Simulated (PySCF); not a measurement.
Predicted microwave data (PBE0-D3(BJ)/def2-SVP geometry optimisation, gas phase in PySCF 2.14.0) for one isomer of C7H5FO:

- Rotational constants: A = 2568, B = 1567, C = 973.3 MHz
- Dipole components: |μa| = 3.26 D, |μb| = 0.05 D, |μc| = 0.00 D
- Inertial defect: 0.00 u·Å²
- κ: -0.25

Question: Which candidate fits, each taken in the one conformer that was computed?
A. `[O:1]=[CH:2][c:3]1[cH:4][cH:5][cH:6][cH:7][c:8]1[F:9]` with O1–C2–C3–C4 0°
B. `[O:1]=[C:2]([F:3])[c:4]1[cH:5][cH:6][cH:7][cH:8][cH:9]1` with O1–C2–C4–C5 179°
C. `[O:1]=[CH:2][c:3]1[cH:4][cH:5][cH:6][c:7]([F:8])[cH:9]1` with O1–C2–C3–C4 0°
D. `[O:1]=[CH:2][c:3]1[cH:4][cH:5][c:6]([F:7])[cH:8][cH:9]1` with O1–C2–C3–C4 -1°

Answer: A. It is O=Cc1ccccc1F, an asymmetric top, point group Cs. The candidates at the same level (rigid rotor, commonest isotopes):

```
        SMILES  A (MHz)  B (MHz)  C (MHz)  μa (D)  μb (D)  μc (D)  Δ (u·Å²)  point group                        rotor
O=C(F)c1ccccc1     3847     1217    924.8    3.61    0.80    0.00      0.00           Cs               asymmetric top
O=Cc1ccc(F)cc1     5108    978.7    821.4    1.64    1.47    0.00     -0.01           Cs  near-prolate asymmetric top
  O=Cc1ccccc1F     2568     1567    973.3    3.26    0.05    0.00      0.00           Cs               asymmetric top
O=Cc1cccc(F)c1     3684     1116    856.6    1.90    0.41    0.00      0.00           Cs               asymmetric top
```

`O=Cc1cccc(F)c1` has A 43 % too high; `O=C(F)c1ccccc1` has A 50 % too high; `O=Cc1ccc(F)cc1` has A 99 % too high. In the right answer the mirror of this Cs structure is the ab plane, so μc vanishes by symmetry. No structure here is proved a minimum.

Timing: 4 timed runs behind this (PBE0-D3(BJ)/def2-SVP geometry optimisation; inputs of 14 atoms) took 44 s to 2.2 min of wall time each, on one thread of Arm Neoverse V1 (where recorded). Some hosts were shared with other jobs.
